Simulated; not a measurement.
```yaml
crystal:
  periodic: [false, false, false]
  atoms:
    - {symbol: C, position_ang: [0.525185, 1.621827, -1.162641]}
    - {symbol: S, position_ang: [1.429077, 0.055485, -0.922587]}
    - {symbol: Zn, position_ang: [0.147863, -1.021193, 0.432519]}
    - {symbol: N, position_ang: [-1.001908, -1.840823, 1.573421]}
    - {symbol: H, position_ang: [1.125756, 2.222220, -1.846171]}
    - {symbol: H, position_ang: [0.413094, 2.170803, -0.228880]}
    - {symbol: H, position_ang: [-0.452154, 1.458868, -1.614340]}
    - {symbol: H, position_ang: [-0.695134, -2.005852, 2.521070]}
    - {symbol: H, position_ang: [-1.491789, -2.661334, 1.247619]}
basis:
  gaussian: {orbitals: pcseg-2}
hamiltonian: {xc: {name: r2SCAN50}, dispersion: d3bjatm}
scf: {lower_state_search: full}
```

```sh
$ dft run in.yaml --threads 4 --pin off --events-out ev --progress --plain --max-ram 10444MiB
```

Shortened log:

```
Functional definition: r2SCAN50
1471 factors; their error is unknown
mean field evaluation 1: about -61853.0597 eV, gradient 6.4e1 eV
mean field evaluation 2: about -61849.5366 eV, gradient 7.7e1 eV
mean field evaluation 4: about -61860.8846 eV, gradient 3.8e0 eV
mean field evaluation 8: about -61860.9056 eV, gradient 9.9e-2 eV
mean field evaluation 16: about -61861.5256 eV, gradient 1.1e-4 eV
mean field -61861.52563194 eV, -2273.3691357258 hartree, gradient 1.9e-5 eV, S^2 0.000000; 2 other end points of the search recorded, 0 dependent functions left out
reference -61861.52564030 eV, -2273.3691360329 hartree; 32, 32 occupied and 188, 188 virtual orbitals, 1471 factors
Total energy: -61861.59055450 eV, -2273.3715215860 hartree
```

Run time 9 s (4 threads of an Arm Neoverse V1 on a shared host); peak host memory 0.68 GiB.
